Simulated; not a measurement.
Species: No XLII. Configuration: [Kr] 4d10 4f14 5s1.

All-electron calculation, scalar-relativistic Kohn-Sham, BLYP, spin-polarised, spherical densities, finite nucleus; open shells are filled with parallel spins first (spin-orbit coupling, left out, can overturn this in heavy ions); Fermi nuclear charge, rms radius 5.9 fm (estimated from 0.836 A^(1/3) + 0.57 fm). Program: a radial shooting solver on a logarithmic mesh with Libxc functionals.

Energy parts (eV):
part                       energy
total                  -970327.44
kinetic                1204054.95
electron-nucleus      -2418599.41
Hartree                 258185.61
exchange-correlation    -13968.60

Orbitals (lengths in bohr, moments of r in powers of bohr; <r^-3> diverges for s and p1/2; r(90%) holds 90 % of the orbital's charge):
| orbital | occ. | eigenvalue (eV) | <r^4> | r(90%) | <r^-3> |
|---|---|---|---|---|---|
| 1s up | 1 | -151452.7 | 1.105e-07 | 0.0218 | - |
| 1s down | 1 | -151452.0 | 1.105e-07 | 0.0218 | - |
| 2s up | 1 | -30697.85 | 0.00001429 | 0.0765 | - |
| 2s down | 1 | -30697.47 | 0.00001429 | 0.0765 | - |
| 2p up | 3 | -24742.16 | 0.00001469 | 0.0769 | 74820 |
| 2p down | 3 | -24741.81 | 0.00001469 | 0.0769 | 74820 |
| 3s up | 1 | -9053.014 | 0.0004991 | 0.185 | - |
| 3s down | 1 | -9052.646 | 0.0004991 | 0.185 | - |
| 3p up | 3 | -7434.351 | 0.0006500 | 0.198 | 19010 |
| 3p down | 3 | -7433.985 | 0.0006500 | 0.198 | 19010 |
| 3d up | 5 | -6255.076 | 0.0005079 | 0.187 | 1901 |
| 3d down | 5 | -6254.713 | 0.0005079 | 0.187 | 1901 |
| 4s up | 1 | -3434.250 | 0.009186 | 0.381 | - |
| 4s down | 1 | -3433.588 | 0.009175 | 0.381 | - |
| 4p up | 3 | -2898.954 | 0.01319 | 0.418 | 5454 |
| 4p down | 3 | -2898.138 | 0.01317 | 0.418 | 5458 |
| 4d up | 5 | -2444.099 | 0.01538 | 0.437 | 514.7 |
| 4d down | 5 | -2443.135 | 0.01533 | 0.436 | 515.3 |
| 4f up | 7 | -1998.142 | 0.01366 | 0.427 | 122.4 |
| 4f down | 7 | -1997.216 | 0.01360 | 0.426 | 122.6 |
| 5s up | 1 | -1734.123 | 0.1038 | 0.694 | - |
| 5s down | 0 | -1730.400 | 0.1043 | 0.695 | - |

The highest occupied level is 5s up at -1734.1 eV. The spin density at the nucleus is 26401 e/bohr^3 (1s 72, 2s 22, 3s 10, 4s -11, 5s 26309). For comparison, the ionisation energy in NIST's Atomic Spectra Database is 1730 eV (theoretical). In exact Kohn-Sham theory the highest level is minus the ionisation energy, but local and semilocal functionals leave it too shallow, through self-interaction and a potential that decays too fast; potentials with the right tail come closer. The electron density at the nucleus is 1.636e+07 e/bohr^3 (large components only). Summed over all electrons, <r^2> = 3.656 bohr^2, which gives a Langevin (diamagnetic) susceptibility term of -2.9 x 10^-6 cm^3/mol. Spin moment in Bohr magnetons: 1. The density falls to 0.001 e/bohr^3 at r = 1.06 bohr.

Run time: the calculation behind this needed 0.29 s of wall time on one thread (processor not recorded).
